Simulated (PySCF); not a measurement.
Isomers of C10H14, one GFN2-xTB conformer each. Single-point energies are computed at PBE0/pcSseg-1 (PySCF, gas phase, no added dispersion term), electronic only.

Question: Rank them by PBE0/pcSseg-1 energy, lowest first (kcal/mol).
A. `[CH3:1][CH:2]([CH3:3])[C:4]1=[CH:5][CH:6]=[CH:7][CH2:8][CH:9]=[CH:10]1` with C1–C2–C4–C5 130°, C4–C5–C6–C7 36°, C6–C7–C8–C9 -70°, C7–C8–C9–C10 71°, C2–C4–C10–C9 150°
B. `[CH:1]#[C:2]/[C:3]([CH2:4][CH3:5])=[C:6](\[CH3:7])[CH2:8][CH:9]=[CH2:10]` with C2–C3–C4–C5 84°, C3–C6–C8–C9 -95°, C6–C8–C9–C10 -117°
C. `[CH:1]#[C:2][C@@H:3]1[CH2:4][C:5](=[CH2:6])[C@@H:7]([CH2:8][CH3:9])[CH2:10]1` with C5–C7–C8–C9 -169°, C2–C3–C4–C5 -152°, C3–C4–C5–C6 -169°, C4–C5–C7–C8 -109°, C5–C7–C10–C3 -31°
D. `[CH3:1][C:2]#[C:3][C@@H:4]1[CH2:5][C@@H:6]2[CH2:7][C@@H:8]2[C@H:9]1[CH3:10]` with C3–C4–C5–C6 -98°, C4–C5–C6–C7 51°, C5–C6–C7–C8 -97°, C6–C7–C8–C9 97°

Answer: A (0.0), D (24.6), C (28.4), B (42.8).

As drawn, the highest has a C≡C bond, which the lowest lacks. GFN2-xTB itself gives, in the same order: 0.0, 6.2, 16.4, 40.1. Both levels put the same isomer lowest; measured from each level's own lowest isomer, the values differ by up to 18.4 kcal/mol (CC#C[C@@H]1C[C@@H]2C[C@@H]2[C@H]1C: 6.2 against 24.6).

Q: Which frontier levels, dipoles and rotational constants go with these structures?

A: 
```csv
SMILES,"HOMO (eV, PBE0/pcSseg-1)",LUMO (eV),dipole (D),"A, B, C (MHz)"
CC(C)C1=CC=CCC=C1,-6.37,-0.60,0.23,"2572, 923.0, 808.4"
CC#C[C@@H]1C[C@@H]2C[C@@H]2[C@H]1C,-7.01,1.25,0.10,"2127, 903.1, 791.4"
C#C[C@@H]1CC(=C)[C@@H](CC)C1,-7.08,0.18,0.68,"2011, 918.0, 678.3"
C#C/C(CC)=C(\C)CC=C,-6.47,-0.59,0.73,"1916, 834.8, 656.0"
```

Timing: 4 timed runs behind this (PBE0/pcSseg-1 NMR shielding; inputs of 24 atoms) needed 54 s to 2.5 min of wall time each, on one thread of Arm Neoverse N1 (where recorded). Some hosts were shared with other jobs, which can slow a run.
